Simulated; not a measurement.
AlH2(NCO) (CH2AlNO). Total charge 0; singlet. Geometry r2SCAN-D4/def2-TZVP.

```xyz
6

Al   -0.164   -1.073   -0.593
H    -0.152   -2.389    0.270
H    -0.367   -1.021   -2.153
N     0.066    0.463    0.254
C     0.229    1.503    0.830
O     0.388    2.517    1.392
```

B3LYP takes the VWN-RPA correlation.

**Question.** Estimate the orbital energies around the gap (eV) with HF/6-31G, PBE-D4/def2-TZVP, r2SCAN-D4/def2-TZVP, B3LYP-D4/6-31G, ωB97X-V/def2-TZVP.

**Answer.** 
```
orbital  HF/6-31G  PBE-D4/def2-TZVP  r2SCAN-D4/def2-TZVP  B3LYP-D4/6-31G  ωB97X-V/def2-TZVP
 HOMO−9    -40.36            -27.62               -29.07          -30.82             -33.60
 HOMO−8    -34.06            -23.02               -24.26          -25.58             -28.73
 HOMO−7    -20.82            -13.68               -14.31          -15.29             -18.39
 HOMO−6    -19.04            -12.07               -12.64          -13.34             -16.72
 HOMO−5    -17.68            -11.28               -11.70          -12.78             -15.78
 HOMO−4    -17.62            -11.24               -11.67          -12.76             -15.78
 HOMO−3    -14.55             -9.35                -9.71          -10.72             -13.44
 HOMO−2    -12.85             -8.02                -8.35           -9.23             -11.93
 HOMO−1    -12.04             -7.55                -7.86           -8.40             -11.26
   HOMO    -11.36             -7.03                -7.33           -7.90             -10.69
   LUMO      0.84             -2.49                -2.14           -2.02               0.18
 LUMO+1      3.07             -0.52                 0.03            0.30               2.08
 LUMO+2      3.96              0.08                 0.43            1.18               2.84
 LUMO+3      4.73              0.16                 0.72            1.30               3.39
 LUMO+4      5.81              0.61                 1.01            1.74               4.04
 LUMO+5      5.85              1.45                 2.16            2.76               4.25
```

Time and hardware: 5 timed runs behind this (inputs of 6 atoms) needed 0.25 to 3.2 s of wall time each (median 0.95 s), on 2 threads of AMD EPYC 7R13. For example: B3LYP-D4/6-31G single point, 0.55 s; PBE-D4/def2-TZVP single point, 0.95 s; r2SCAN-D4/def2-TZVP single point, 2.1 s; wB97X-V/def2-TZVP single point, 3.2 s. Launch command: `dft run in.yaml --threads 2 --pin off --events-out ev --progress --plain --max-ram 32768MiB --backend cpu`. Each time covers all that its run computed. The hosts were shared with other jobs. The program was a development build.
